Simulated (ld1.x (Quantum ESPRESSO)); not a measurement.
Reading a pseudo-wave (Np)

Columns: radius, all-electron u(r) and pseudo u(r) of the 5f shell (level -10.63 eV) of neptunium in the configuration [Rn] 5f4 6d1 7s1 7p0; LDA (PZ), scalar-relativistic, TM semilocal scheme, ld1.x (Quantum ESPRESSO) 7.5.

```
r (bohr)  all-electron   pseudo
   0.200        0.4315  -0.0121
   0.400        0.0894  -0.1485
   0.600       -0.4976  -0.4798
   0.800       -0.8149  -0.8157
   1.000       -0.9018  -0.9499
   1.200       -0.8678  -0.9028
   1.400       -0.7839  -0.7934
   1.600       -0.6860  -0.6866
   1.800       -0.5906  -0.5906
   2.000       -0.5041  -0.5041
   2.200       -0.4286  -0.4286
   2.400       -0.3638  -0.3638
   2.600       -0.3087  -0.3087
   2.800       -0.2620  -0.2620
   3.000       -0.2227  -0.2227
   3.200       -0.1894  -0.1894
   3.400       -0.1613  -0.1613
   3.600       -0.1374  -0.1374
   3.800       -0.1172  -0.1172
   4.000       -0.1000  -0.1000
   4.200       -0.0854  -0.0854
   4.400       -0.0729  -0.0729
   4.600       -0.0622  -0.0622
   4.800       -0.0531  -0.0531
   5.000       -0.0454  -0.0454
   5.200       -0.0387  -0.0387
```

**Question.** How many radial nodes do the two functions have?

**Answer.** The all-electron 5f function has n − l − 1 = 1; the pseudo-wave has 0, since the states of the same l below it are removed with the core.

**Question.** At about which radius was the pseudo-wave matched?

**Answer.** 1.80 bohr, where the columns begin to agree (steps of 0.20 bohr).

**Question.** Is the pseudo-wave norm-conserving?

**Answer.** Yes: the TM semilocal scheme keeps the norm inside the radius equal to the all-electron one, which fixes the energy derivative of the logarithmic derivative at the level.

Cost: the calculation behind this took 3 s on one thread (processor not recorded).
